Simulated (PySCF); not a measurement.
Compound: C5H9BF2.
SMILES with atom numbers: `[F:1][B:2]([F:3])[CH2:4][CH2:5][CH:6]1[CH2:7][CH2:8]1` (hydrogens: H9, H10 on C4; H11, H12 on C5; H13 on C6; H14, H15 on C7; H16, H17 on C8)

Method: PBE0-D3(BJ)/def2-SVP geometry optimisation, gas phase (PySCF).

(1) List the bond lengths, angles and torsions at this level.

Answers

(1) 
```json
{"bond": "F1–B2, B2–F3", "length (Å)": "1.322", "order": "single"}
{"bond": "B2–C4", "length (Å)": "1.559", "order": "single"}
{"bond": "C4–C5", "length (Å)": "1.524", "order": "single"}
{"bond": "C5–C6", "length (Å)": "1.507", "order": "single"}
{"bond": "C6–C7, C6–C8", "length (Å)": "1.500", "order": "single"}
{"bond": "C7–C8", "length (Å)": "1.502", "order": "single"}
{"bond": "C4–H9, C4–H10", "length (Å)": "1.106", "order": "single"}
{"bond": "C5–H11, C5–H12", "length (Å)": "1.104", "order": "single"}
{"bond": "C6–H13", "length (Å)": "1.097", "order": "single"}
{"bond": "C7–H14, C8–H17", "length (Å)": "1.094", "order": "single"}
{"bond": "C7–H15, C8–H16", "length (Å)": "1.093", "order": "single"}
```

Bonds in one row agree within 0.01 Å and their mean is given. Orders are formal, as drawn. A selection of angles:
```json
{"angle": "F1–B2–F3", "degrees": "115.9"}
{"angle": "F1–B2–C4", "degrees": "122.6"}
{"angle": "F3–B2–C4", "degrees": "121.5"}
{"angle": "B2–C4–C5", "degrees": "116.0"}
{"angle": "C4–C5–C6", "degrees": "113.1"}
{"angle": "C5–C6–C7", "degrees": "119.9"}
{"angle": "C5–C6–C8", "degrees": "120.6"}
{"angle": "C7–C6–C8", "degrees": "60.1"}
{"angle": "C6–C7–C8", "degrees": "59.8"}
```

Dihedral angles: F1–B2–C4–C5 -3° (synperiplanar); B2–C4–C5–C6 -179° (antiperiplanar); C4–C5–C6–C7 82° (synclinal); C5–C6–C7–C8 110° (anticlinal); C5–C6–C8–C7 -109° (anticlinal). The mirror-image conformer, all signs reversed, is as good.

Of the pairs four or more bonds apart, H12···H17 is among the closest relative to their van der Waals radii: 2.50 Å, 104 % of the sum of Bondi's values. The 3-membered ring C6–C7–C8 has internal angles of 59.8° to 60.1°. B2 (three-coordinate boron) is planar (angles 122.6°, 121.5° and 115.9°, sum 360.0°, 0.00 Å off the plane of its three neighbours). The C–C distances run from 1.498 Å (C6–C8, drawn single) to 1.524 Å (C4–C5, drawn single), a spread of 0.026 Å.

Point group: C1 (no symmetry element, even within 0.4 Å). No frequency check. One conformer, not necessarily the lowest.

The PBE0-D3(BJ)/def2-SVP geometry optimisation behind this (17 atoms in its input) needed 81 s of wall time on one thread of Arm Neoverse V2, with a peak memory of 0.62 GiB. The host was shared, so the time is rough.
